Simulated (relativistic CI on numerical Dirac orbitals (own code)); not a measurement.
**Line list: Forbidden lines, Fr¹³⁺**

Calculated at this level of theory: Dirac-Coulomb-Breit CI, orbitals from a KLI potential per configuration, model QED (radiative potential, 1s self-energy scaled to tabulated hydrogen-like ionisation energies), unscaled Slater integrals (own radial code, finite nucleus).

CI space (outside the closed core [Kr] 4d10 4f14): 5s2.5p6.5d6, 5s2.5p6.5d5.5f, 5s2.5p5.5d7, 5s2.5p6.5d5.6s, 5s2.5p6.5d5.6p, 5s2.5p6.5d5.5g, 5s.5p6.5d7, 5s2.5p6.5d4.6s.6p, 5s2.5p5.5d6.5f, 5s2.5p6.5d4.5f.6s, 5s2.5p6.5d5.7s, 5s2.5p5.5d6.5g, 5s2.5p5.5d6.6s, 5s2.5p6.5d5.7p, 5s2.5p6.5d5.8s, 5s2.5p6.5d4.6s2, 5s2.5p6.5d3.5f.6s2, 5s2.5p6.5d3.6s2.6p, 5s2.5p6.5d3.5g.6s2, 5p6.5d8, 5p5.5d9, 5s.5p6.5d5.6s2, 5s.5p6.5d4.5f.6s2, 5s.5p6.5d4.6s2.6p, 5s.5p6.5d4.5g.6s2. Double excitations out of closed p, d and f shells are left out; levels of such configurations are missing from the list, as are those of other unlisted configurations, and high levels can miss mixing partners. These lack a partner that the ground configuration has and come out too high: 5s2.5p5.5d6.5f, 5s2.5p5.5d6.5g, 5s2.5p5.5d6.6s.

```tsv
λ vac (nm)	Lower	Upper	Type	A (s⁻¹)	gf	Branching (%)
92.119	5s2.5p6.5d6 5D_3 [4]	5s2.5p6.5d6 3F_4 [27]	M1	3.21e+02	3.67e-07	9.8
94.491	5s2.5p6.5d6 5D_3 [4]	5s2.5p6.5d6 3F_2 [26]	M1	4.17e+02	2.79e-07	10.3
99.037	5s2.5p6.5d6 5D_4 [5]	5s2.5p6.5d6 3F_4 [27]	M1	5.86e+02	7.75e-07	17.9
105.82	5s2.5p6.5d6 5D_4 [1]	5s2.5p6.5d6 3F_4 [18]	M1	2.76e+02	4.18e-07	7.7
109.91	5s2.5p6.5d6 5D_4 [1]	5s2.5p6.5d6 3F_3 [16]	M1	5.38e+02	6.81e-07	51.7
114.76	5s2.5p6.5d6 5D_3 [4]	5s2.5p6.5d6 1D_2 [25]	M1	5.69e+02	5.62e-07	23.1
126.85	5s2.5p6.5d6 3P_2 [2]	5s2.5p6.5d6 3F_3 [16]	M1	3.40e+02	5.75e-07	32.7
130.26	5s2.5p6.5d6 3P_2 [2]	5s2.5p6.5d6 3P_2 [15]	M1	3.68e+02	4.68e-07	16.9
132.71	5s2.5p6.5d6 5D_1 [6]	5s2.5p6.5d6 3P_1 [23]	M1	9.71e+02	7.69e-07	41.7
148.83	5s2.5p6.5d6 3G_5 [7]	5s2.5p6.5d6 1G_4 [24]	M1	1.30e+03	3.90e-06	66.1
149.24	5s2.5p6.5d6 5D_3 [4]	5s2.5p6.5d6 1F_3 [20]	M1	1.42e+03	3.33e-06	47.7
150.15	5s2.5p6.5d6 5D_2 [11]	5s2.5p6.5d6 3P_1 [28]	M1	4.54e+03	4.60e-06	46.4
150.69	5s2.5p6.5d6 5D_4 [5]	5s2.5p6.5d6 3G_3 [22]	M1	3.76e+02	8.96e-07	18.5
154.33	5s2.5p6.5d6 5D_4 [1]	5s2.5p6.5d6 3G_3 [10]	M1	8.18e+02	2.05e-06	71.7
158.97	5s2.5p6.5d6 5D_2 [11]	5s2.5p6.5d6 3F_2 [26]	M1	8.15e+02	1.54e-06	20.2
167.57	5s2.5p6.5d6 3G_4 [13]	5s2.5p6.5d6 3F_4 [27]	M1	7.72e+02	2.93e-06	23.6
168.29	5s2.5p6.5d6 5D_4 [5]	5s2.5p6.5d6 1F_3 [20]	M1	1.09e+03	3.23e-06	36.4
171.85	5s2.5p6.5d6 3F_2 [9]	5s2.5p6.5d6 1D_2 [25]	M1	9.25e+02	2.05e-06	37.6
173.71	5s2.5p6.5d6 3D_1 [12]	5s2.5p6.5d6 3F_2 [26]	M1	6.69e+02	1.51e-06	16.6
176.20	5s2.5p6.5d6 3G_3 [10]	5s2.5p6.5d6 1D_2 [25]	M1	5.65e+02	1.32e-06	23.0
179.59	5s2.5p6.5d6 3G_3 [10]	5s2.5p6.5d6 1G_4 [24]	M1	3.96e+02	1.72e-06	20.1
181.77	5s2.5p6.5d6 3P_2 [15]	5s2.5p6.5d6 3P_1 [28]	M1	2.94e+03	4.36e-06	30.0
183.45	5s2.5p6.5d6 5D_3 [4]	5s2.5p6.5d6 3P_2 [15]	M1	1.34e+03	3.37e-06	61.3
187.66	5s2.5p6.5d6 5D_4 [1]	5s2.5p6.5d6 3G_5 [7]	M1	2.92e+02	1.70e-06	94.8
189.40	5s2.5p6.5d6 3G_5 [7]	5s2.5p6.5d6 1I_6 [21]	M1	3.95e+02	2.76e-06	30.3
190.29	5s2.5p6.5d6 3H_6 [8]	5s2.5p6.5d6 1I_6 [21]	M1	9.06e+02	6.39e-06	69.5
190.44	5s2.5p6.5d6 5D_4 [5]	5s2.5p6.5d6 3F_4 [18]	M1	2.55e+03	1.25e-05	71.3
192.39	5s2.5p6.5d6 3F_3 [16]	5s2.5p6.5d6 3F_4 [27]	M1	8.95e+02	4.47e-06	27.3
192.80	5s2.5p6.5d6 1S_0 [17]	5s2.5p6.5d6 3P_1 [28]	M1	1.40e+03	2.34e-06	14.3
195.28	5s2.5p6.5d6 3P_2 [2]	5s2.5p6.5d6 3F_2 [9]	M1	1.11e+03	3.18e-06	93.4
200.44	5s2.5p6.5d6 5D_1 [6]	5s2.5p6.5d6 1S_0 [17]	M1	4.43e+03	2.67e-06	99.8
202.85	5s2.5p6.5d6 5D_0 [3]	5s2.5p6.5d6 3D_1 [12]	M1	6.10e+02	1.13e-06	61.4
203.04	5s2.5p6.5d6 3F_3 [16]	5s2.5p6.5d6 3F_2 [26]	M1	8.83e+02	2.73e-06	21.9
213.94	5s2.5p6.5d6 5D_1 [6]	5s2.5p6.5d6 3P_2 [15]	M1	3.67e+02	1.26e-06	16.8
215.92	5s2.5p6.5d6 3G_5 [7]	5s2.5p6.5d6 3H_5 [19]	M1	5.47e+02	4.21e-06	31.2
217.08	5s2.5p6.5d6 3H_6 [8]	5s2.5p6.5d6 3H_5 [19]	M1	1.06e+03	8.22e-06	60.3
222.27	5s2.5p6.5d6 3F_2 [9]	5s2.5p6.5d6 3G_3 [22]	M1	5.13e+02	2.66e-06	25.2
229.60	5s2.5p6.5d6 3G_3 [10]	5s2.5p6.5d6 3G_3 [22]	M1	8.47e+02	4.69e-06	41.6
232.96	5s2.5p6.5d6 5D_3 [4]	5s2.5p6.5d6 5D_2 [11]	M1	2.04e+03	8.31e-06	82.8
238.15	5s2.5p6.5d6 5D_4 [1]	5s2.5p6.5d6 5D_4 [5]	M1	1.43e+03	1.09e-05	99.9
242.15	5s2.5p6.5d6 5D_4 [5]	5s2.5p6.5d6 3G_4 [13]	M1	2.51e+02	1.98e-06	76.1
242.65	5s2.5p6.5d6 3G_5 [7]	5s2.5p6.5d6 3F_4 [18]	M1	6.11e+02	4.86e-06	17.1
262.79	5s2.5p6.5d6 3F_2 [9]	5s2.5p6.5d6 1F_3 [20]	M1	3.24e+02	2.35e-06	10.9
290.63	5s2.5p6.5d6 5D_4 [1]	5s2.5p6.5d6 5D_3 [4]	M1	1.00e+03	8.86e-06	86.0
333.04	5s2.5p6.5d6 3P_2 [2]	5s2.5p6.5d6 5D_1 [6]	M1	1.09e+03	5.42e-06	98.5
```

Terms are leading LS components. Brackets give the number of a level in order of energy, since labels repeat. The list gives strong lines, with weight on those to low levels, among the lowest 400 of 9941 levels, so that lines to higher ones, which can be the strongest, are missing. Levels whose partners in the same complex of configurations lie outside the list can be far off, and so can their lines. Rates are taken at the computed energies, electric ones in the length gauge.

At this charge energies of transitions that change n are usually good to better than 1 %, and those within a shell (Δn = 0) to a few per cent. Terms inside the open d or f shell come out 10 to 20 % too wide with unscaled integrals. Levels and lines within the n = 5 or 6 shells can be off by up to 10 % or somewhat more, and those that change n by about 2 %, since core polarisation is missing.

LS names give the leading component of a level, which can be under half, so a name can repeat, a term be missing and a line seem to break the LS rules.

Timing: the run behind this took 16 s of wall time on one thread of Arm Neoverse V1. The host was shared with other jobs, which can slow a run.
